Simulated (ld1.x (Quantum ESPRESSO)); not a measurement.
Cutoff test, Sn, ultrasoft

```json
{
 "Element": "tin",
 "Generator": "ld1.x (Quantum ESPRESSO) 7.5",
 "Type": "ultrasoft",
 "Functional": "PBE",
 "Relativity": "scalar-relativistic",
 "Frozen core": "[Kr]",
 "Valence charge": "14",
 "Reference configuration": "4d10 5s1.75 5p2.25",
 "Partial waves": "5s (bound): rcut 1.90, rcutus 2.20 bohr; 5s channel at -0.3 Ry: rcut 1.90, rcutus 2.20 bohr; 5p (bound): rcut 2.45, rcutus 2.95 bohr; 5p channel at 0.1 Ry: rcut 2.45, rcutus 2.95 bohr; 4d (bound): rcut 0.65, rcutus 0.90 bohr; 4d channel at -0.8 Ry: rcut 0.65, rcutus 0.90 bohr; 4f channel at -0.15 Ry: rcut 2.25, rcutus 2.80 bohr; 4f channel at 0.75 Ry: rcut 2.25, rcutus 2.80 bohr",
 "Local potential": "all-electron potential smoothed inside 2.75 bohr (lloc = -1)",
 "Core correction": "none",
 "Augmentation charge": "PSQ, inside the norm-conserving radii"
}
```

The pseudo-atom Hamiltonian at the reference potential is diagonalised in spherical Bessel functions j_l(qr) that vanish at 20 bohr, with q² up to the cutoff. All-electron valence levels (Ry): 5s -0.7919, 5p -0.2834, 4d -1.9271.

How do the lowest levels (Ry) of each channel move with the cutoff, and are there ghosts?

```
cutoff (Ry)     s #1     p #1     d #1    f #1    f #2  Σ f·Δε (mRy)
          8  -0.7916  -0.2833  -0.0318  0.1047  0.2232       18955.9
         21  -0.7919  -0.2834  -0.5634  0.1047  0.2232       13639.6
         50  -0.7919  -0.2834  -1.6482  0.1047  0.2232        2791.2
         90  -0.7919  -0.2834  -1.9078  0.1047  0.2232         194.9
        180  -0.7919  -0.2834  -1.9269  0.1047  0.2232           4.1
        350  -0.7919  -0.2834  -1.9273  0.1047  0.2232           0.1
        400  -0.7919  -0.2834  -1.9273  0.1047  0.2232           0.0
```

Result: no extra level below or beside the all-electron valence levels (s, p, d, f tested); 10 mRy is reached at 140 Ry and 1 mRy at 260 Ry.

Run time: the run behind this needed 1.7 s of wall time on one thread (processor not recorded).
